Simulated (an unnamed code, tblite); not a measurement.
Removing an electron: Cu(amdMe)(C3H6) (C₇H₁₅CuN₂). The state is a singlet with charge 0. Geometry: PBE-D4/def2-SVP. The unnamed code, gas phase; energy differences of separate SCF runs; the oxidised species was run as a doublet alone.

```
atom   x (Å)   y (Å)   z (Å)
 Cu1  -0.580   0.295  -0.725
  N2   0.191  -1.516  -0.333
  C3   0.109  -2.927  -0.578
  C4   1.086  -0.960   0.494
  C5   2.116  -1.767   1.246
  N6   0.963   0.372   0.556
  C7   1.789   1.229   1.359
  H8   1.061  -3.373  -0.960
  H9  -0.666  -3.124  -1.346
 H10  -0.179  -3.523   0.325
 H11   2.832  -2.234   0.537
 H12   1.631  -2.596   1.800
 H13   2.690  -1.152   1.963
 H14   1.501   2.285   1.185
 H15   2.879   1.156   1.122
 H16   1.688   1.051   2.459
 C17  -2.127   0.728  -1.902
 C18  -1.618   1.898  -1.304
 C19  -2.257   2.588  -0.124
 H20  -3.039   0.245  -1.506
 H21  -1.857   0.458  -2.937
 H22  -0.919   2.520  -1.895
 H23  -1.497   3.008   0.567
 H24  -2.894   3.437  -0.460
 H25  -2.902   1.899   0.459
```

The xTB rows come from tblite. Single mean-field runs in def2-TZVP are fitted with def2-universal-jkfit.

Problem. Estimate orbital energies and vertical ionisation energies at: GFN1-xTB; GFN2-xTB; LDA (SPW92)/def2-TZVP; PBE-D4/def2-TZVP; PBE0-D4/def2-TZVP.

Solution. 
```json
{"level": "GFN1-xTB", "−HOMO (eV)": "9.59", "vertical IE (eV)": "12.43", "−LUMO (eV)": "7.14", "HOMO–LUMO gap (eV)": "2.45", "remarks": "–"}
{"level": "GFN2-xTB", "−HOMO (eV)": "8.85", "vertical IE (eV)": "11.72", "−LUMO (eV)": "6.17", "HOMO–LUMO gap (eV)": "2.67", "remarks": "–"}
{"level": "LDA (SPW92)/def2-TZVP", "−HOMO (eV)": "4.18", "vertical IE (eV)": "6.86", "−LUMO (eV)": "1.49", "HOMO–LUMO gap (eV)": "2.69", "remarks": "restricted SCF unstable in HF (singlet)"}
{"level": "PBE-D4/def2-TZVP", "−HOMO (eV)": "4.02", "vertical IE (eV)": "6.68", "−LUMO (eV)": "1.27", "HOMO–LUMO gap (eV)": "2.75", "remarks": "restricted SCF unstable in HF (singlet)"}
{"level": "PBE0-D4/def2-TZVP", "−HOMO (eV)": "5.10", "vertical IE (eV)": "6.67", "−LUMO (eV)": "0.36", "HOMO–LUMO gap (eV)": "4.74", "remarks": "restricted SCF unstable in HF (singlet)"}
```

Relaxing the oxidised species (PBE-D4/def2-SVP) changes its energy by -0.13 eV at PBE-D4/def2-TZVP, so the adiabatic ionisation energy to this nearest minimum is 6.56 eV. At PBE0-D4/def2-TZVP it is 6.51 eV.    Raw xTB energy differences between charge states are shifted by several eV; the methods need an empirical correction for them.

Run times on AMD EPYC 7R13: PBE0-D4/def2-TZVP single point in the unnamed code (2 runs), 2.1 to 6 s each on one NVIDIA H100 GPU, with 2 threads; PBE-D4/def2-TZVP single point in the unnamed code (3 runs), 3.4 to 6 s each on one NVIDIA H100 GPU, with 2 threads. The hosts and some GPUs were shared with other jobs. The unnamed code was a development build.
